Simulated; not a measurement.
Coupled-cluster diagnostics for Ni(CO)4 (NiC₄O₄).

Geometry of the singlet (PBE-D4/def2-SVP):

```
atom    x (Å)    y (Å)    z (Å)
 Ni1   0.0001  -0.0025  -0.0010
  C2  -0.4075  -1.0908  -1.3965
  O3  -0.6721  -1.7779  -2.2849
  C4   0.7512  -0.9780   1.3332
  O5   1.2307  -1.5947   2.1824
  C6  -1.5140   0.7906   0.6088
  O7  -2.4744   1.2968   0.9999
  C8   1.1710   1.2723  -0.5484
  O9   1.9148   2.0842  -0.8935
```

Correlated methods freeze 13 core orbitals; core or outer-core shells of Ni are correlated, in sets that lack core-valence functions.

Problem. Estimate the CCSD(T) correlation energy, the shares of MP2 and (T), T1 and the reference's ⟨S²⟩ for: charge 0, singlet, own geometry in def2-SVP; charge 1, doublet, vertical in def2-SVP; and the rough time on 4 threads of AMD EPYC 9R45 on a shared host.

Solution. 
```csv
state,basis,correlation (eV),MP2 share (%),(T) share (%),T1,⟨S²⟩ (pure),wall time,remarks
"charge 0, singlet, own geometry",def2-SVP,-50.235,106.9,5.5,0.033,0.00 (0.00),19 s,"flagged by the program, restricted SCF unstable"
"charge 1, doublet, vertical",def2-SVP,-47.141,99.3,4.7,0.032,0.78 (0.75),83 s,–
```
Customary marks for T1 are 0.02 (closed shells), 0.045 (open shells) and about 0.05 (3d metals). T1 exceeds 0.02 in 2 of 2 rows and 0.045 in 0; the higher it lies, the less the single-reference result can be trusted.
